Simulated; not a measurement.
## Molecular dynamics of CH₈AlAs

input.yaml

```yaml
crystal:
  periodic: [false, false, false]
  atoms:
    - { symbol: Al, position_ang: [-0.873982, -0.379769, -0.333776] }
    - { symbol: C, position_ang: [1.00213, -1.117914, 0.347484] }
    - { symbol: H, position_ang: [-1.024381, -0.729951, -1.880658] }
    - { symbol: H, position_ang: [-1.961441, -0.50924, 0.821292] }
    - { symbol: H, position_ang: [0.642818, 0.34357, 0.058648] }
    - { symbol: As, position_ang: [0.168904, 2.159024, -0.247568] }
    - { symbol: H, position_ang: [1.882008, -1.087728, -0.324524] }
    - { symbol: H, position_ang: [1.317919, -0.915327, 1.389663] }
    - { symbol: H, position_ang: [0.619955, -2.165728, 0.325076] }
    - { symbol: H, position_ang: [-0.705342, 2.28917, 1.012128] }
    - { symbol: H, position_ang: [-1.068586, 2.113993, -1.167866] }
basis:
  gaussian: { orbitals: def2-SVP }
hamiltonian:
  xc: pbe
  dispersion: d4
md:
  timestep: 0.5
  n_steps: 200
  ensemble: nve
  temperature: 100.0
  initial_velocities: maxwell_boltzmann
  seed: 7833
```

Command:

```bash
$ dft run input.yaml --threads 2 --pin off --max-ram 3072MiB --backend cpu --events-out ev --progress --plain --runs-dir out
```

It starts at the highest image of a converged band, a first-order saddle point between two minima.

Output, in part (step lines, the closing report, with atoms numbered from 0):

```
md step     0: t =     0.00 fs  T =   100.0 K  F+E_penalty+E_count = -68578.98646660 eV  E_kin = 0.116334 eV  conserved = -68578.87013260 eV  (29 SCF iters)
md step     1: t =     0.50 fs  T =    98.0 K  F+E_penalty+E_count = -68578.98417005 eV  E_kin = 0.114061 eV  conserved = -68578.87010869 eV  (29 SCF iters)
md step     2: t =     1.00 fs  T =    92.6 K  F+E_penalty+E_count = -68578.97771475 eV  E_kin = 0.107688 eV  conserved = -68578.87002651 eV  (29 SCF iters)
md step     3: t =     1.50 fs  T =    84.7 K  F+E_penalty+E_count = -68578.96841593 eV  E_kin = 0.098510 eV  conserved = -68578.86990544 eV  (29 SCF iters)
md step     4: t =     2.00 fs  T =    76.0 K  F+E_penalty+E_count = -68578.95818493 eV  E_kin = 0.088406 eV  conserved = -68578.86977941 eV  (28 SCF iters)
md step     5: t =     2.50 fs  T =    68.2 K  F+E_penalty+E_count = -68578.94900333 eV  E_kin = 0.079319 eV  conserved = -68578.86968468 eV  (29 SCF iters)
md step     6: t =     3.00 fs  T =    62.5 K  F+E_penalty+E_count = -68578.94235854 eV  E_kin = 0.072712 eV  conserved = -68578.86964673 eV  (29 SCF iters)
md step     7: t =     3.50 fs  T =    59.5 K  F+E_penalty+E_count = -68578.93885261 eV  E_kin = 0.069183 eV  conserved = -68578.86966940 eV  (29 SCF iters)
[... lines left out ...]
Total energy: -68579.44933294 eV, -2520.2482781654 hartree
Atom 0 at    -0.939144    -1.144374    -0.287874 Å, force    -0.215000     0.430565    -0.626822 eV/Å
Atom 1 at     0.708943    -1.919700     0.397225 Å, force     0.498044     0.135293     0.709953 eV/Å
Atom 2 at    -1.185305    -1.006970    -1.887063 Å, force     0.004254    -0.174582     0.147459 eV/Å
Atom 3 at    -1.981145    -0.288369     0.592839 Å, force     0.048432    -0.188464     0.151989 eV/Å
Atom 4 at     1.625412     2.762218    -0.688445 Å, force     0.802044    -0.025565    -0.281753 eV/Å
Atom 5 at     0.204608     2.573956    -0.260823 Å, force    -0.970988    -0.009100     0.213626 eV/Å
Atom 6 at     1.530216    -1.667142    -0.325545 Å, force    -0.230412    -0.233525     0.221342 eV/Å
Atom 7 at     0.894009    -1.297295     1.323690 Å, force     0.108892    -0.388205    -0.338136 eV/Å
Atom 8 at     0.813736    -2.995185     0.714020 Å, force    -0.164145     0.513353    -0.291074 eV/Å
Atom 9 at     0.609855     1.635558     0.881563 Å, force     0.063908    -0.064279     0.116808 eV/Å
Atom 10 at    -0.019868     1.375609    -1.213455 Å, force     0.054970     0.004510    -0.023391 eV/Å
Dipole moment:     0.236893    -0.100635     0.116224 e Å
```

The steps, from the saved trajectory:

```
time (fs)  T (K)  potential energy less start (eV)  conserved less start (meV/atom)
        0    100                             0.000                             0.00
        3     63                             0.044                             0.04
        6     62                             0.045                             0.02
        9     66                             0.040                             0.04
       12    101                            -0.001                             0.03
       15    158                            -0.068                             0.02
       18    203                            -0.120                             0.02
       21    286                            -0.216                             0.02
       24    385                            -0.331                            -0.01
       27    366                            -0.309                             0.02
       30    366                            -0.309                             0.03
       33    378                            -0.324                            -0.02
       36    338                            -0.277                             0.05
       39    403                            -0.353                            -0.02
       42    381                            -0.326                             0.05
       45    492                            -0.456                             0.00
       48    575                            -0.553                            -0.01
       51    582                            -0.560                             0.04
       54    652                            -0.642                            -0.02
       57    609                            -0.592                             0.02
       60    592                            -0.572                             0.03
       63    626                            -0.612                            -0.03
       66    525                            -0.493                             0.06
       69    543                            -0.516                            -0.01
       72    518                            -0.486                             0.01
       75    487                            -0.449                             0.04
       78    555                            -0.530                            -0.01
       81    547                            -0.520                             0.03
       84    586                            -0.566                            -0.01
       87    573                            -0.550                             0.02
       90    544                            -0.516                             0.02
       93    555                            -0.529                             0.02
       96    525                            -0.495                             0.00
       99    481                            -0.443                             0.03
```

All steps were run. The conserved energy stayed within 0.06 meV per atom of its start (net change -0.0079 meV per atom), so the integration is sound. The kinetic energy rose, since the run started high on the potential surface and went downhill. It ends in pieces (AsH3 + CH5Al), so much of that is their flight and rotation, not heat. A run of 0.1 ps of so small a system gives no equilibrium averages. The orbitals stay closed-shell, which can raise the energy where a bond breaks towards radicals; this wasn't checked here.

Between its relaxed ends the band would form Al1–As6, C2–H5 and break Al1–C2, H5–As6. These pairs go: Al1–As6 2.75 → 3.89 Å, C2–H5 1.53 → 4.89 Å, Al1–C2 2.13 → 1.95 Å, H5–As6 1.90 → 1.50 Å. In the last frame they stand as before the step (other bonds may differ from the relaxed reactants and products). Also parted: Al1–H5 1.73 → 4.69 Å. It ends as AsH3 + CH5Al. Pairs count as bonded within 1.25 times the sum of covalent radii (0.12 Å more for H–H).

Last frame:

```xyz
11
Properties=species:S:1:pos:R:3
Al -0.939 -1.144 -0.288
C 0.709 -1.920 0.397
H -1.185 -1.007 -1.887
H -1.981 -0.288 0.593
H 1.625 2.762 -0.688
As 0.205 2.574 -0.261
H 1.530 -1.667 -0.326
H 0.894 -1.297 1.324
H 0.814 -2.995 0.714
H 0.610 1.636 0.882
H -0.020 1.376 -1.214
```

Time of the run: 3.6 min on 2 threads of Intel(R) Xeon(R) Platinum 8488C (Sapphire Rapids) (shared host), peak memory 0.16 GiB.
